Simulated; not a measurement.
Input (SVWN5/def2-TZVPD):

Input:
```yaml
crystal:
  periodic: [false, false, false]
  atoms:
    - {symbol: Sb, position_ang: [0.02374638, -0.01419423, 0.32164804]}
    - {symbol: F, position_ang: [0.65368493, 1.21433598, -0.91274954]}
    - {symbol: F, position_ang: [-0.78824778, -1.13390200, -0.90992269]}
basis:
  gaussian:
    orbitals: def2-TZVPD
hamiltonian:
  xc: {name: SVWN5}
total_charge: 1
output: {forces: true}
```

Output:

```
Functional definition: SVWN5
integrals: 0.04 GiB planned
807 factors; their error is unknown
mean field: 0.37 GiB planned
mean field evaluation 1: about -11899.8337 eV, gradient 1.2e2 eV
mean field evaluation 2: about -11580.8321 eV, gradient 3.8e2 eV
mean field evaluation 4: about -11921.7123 eV, gradient 2.1e1 eV
mean field evaluation 8: about -11922.5906 eV, gradient 5.9e-2 eV
mean field evaluation 16: about -11922.5807 eV, gradient 8.0e-5 eV
mean field -11922.58069873 eV, -438.1467592627 hartree, gradient 1.1e-5 eV, S^2 0.000000; 0 other end points of the search recorded, 0 dependent functions left out
the calculation of the forces begins
reference -11922.58074501 eV, -438.1467609637 hartree; 20, 20 occupied and 116, 116 virtual orbitals, 807 factors
Total energy: -11922.58074501 eV, -438.1467609637 hartree
Atom 0 at     0.023746    -0.014194     0.321648 Å, force    -0.021525     0.012867    -0.291562 eV/Å
Atom 1 at     0.653685     1.214336    -0.912750 Å, force    -0.083832    -0.160484     0.145966 eV/Å
Atom 2 at    -0.788248    -1.133902    -0.909923 Å, force     0.105357     0.147618     0.145595 eV/Å
Dipole moment:     0.053327    -0.031876     0.722325 e Å
```
